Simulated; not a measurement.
Isoelectronic series with 56 electrons, each ion in its NIST ground configuration. All-electron calculation, Dirac Kohn-Sham, PBE, spin-unpolarised, spherical densities, finite nucleus; open shells fill j = l - 1/2 first; Fermi nuclear charge, rms radius of each element as measured or else 0.836 A^(1/3) + 0.57 fm. Program: a radial shooting solver on a logarithmic mesh with Libxc functionals. Total energies (hartree) and orbital eigenvalues (hartree) (* marks an orbital that is empty in some or all of the ions):

| ion | configuration | E (hartree) | 5p3/2* | 5p1/2* | 5s1/2* |
|---|---|---|---|---|---|
| Ba | [Xe] 6s2 | -8138.9916 | -0.66496 | -0.74107 | -1.23586 |
| Pr3+ | [Xe] 4f2 | -9240.7665 | -1.69143 | -1.80635 | -2.40650 |
| Sm6+ | [Kr] 4d10 4f4 5s2 5p4 | -10425.1304 | -3.38032 | -3.55905 | -4.29329 |
| Tb9+ | [Kr] 4d10 4f6 5s2 5p2 | -11695.6318 | -5.40504 | -5.66705 | -6.54115 |
| Er12+ | [Kr] 4d10 4f8 5s2 | -13054.0582 | -7.77697 | -8.14703 | -9.16889 |
| Lu15+ | [Kr] 4d10 4f10 | -14501.3578 | -10.50600 | -11.01375 | -12.19114 |
| W18+ | [Kr] 4d10 4f10 | -16042.0538 | -13.83093 | -14.53355 | -15.89296 |
| Ir21+ | [Kr] 4d10 4f10 | -17676.8206 | -17.55529 | -18.50059 | -20.04684 |
| Hg24+ | [Kr] 4d10 4f10 | -19408.6702 | -21.67463 | -22.91820 | -24.65611 |
| Bi27+ | [Kr] 4d10 4f10 | -21241.0598 | -26.18691 | -27.79343 | -29.72804 |
| Rn30+ | [Kr] 4d10 4f10 | -23177.5909 | -31.09160 | -33.13617 | -35.27240 |
| Ac33+ | [Kr] 4d10 4f10 | -25223.4311 | -36.38909 | -38.95899 | -41.30294 |
| U36+ | [Kr] 4d10 4f10 | -27382.3827 | -42.08054 | -45.27692 | -47.83314 |
| Am39+ | [Kr] 4d10 4f10 | -29661.4443 | -48.16757 | -52.10805 | -54.88271 |
| Cf42+ | [Kr] 4d10 4f10 | -32067.6419 | -54.65221 | -59.47372 | -62.47332 |
| Md45+ | [Kr] 4d10 4f10 | -34607.1934 | -61.53700 | -67.39862 | -70.62661 |

Cost: 16 timed runs behind this needed 0.17 to 0.21 s of wall time each (median 0.18 s), on one thread (processor not recorded).
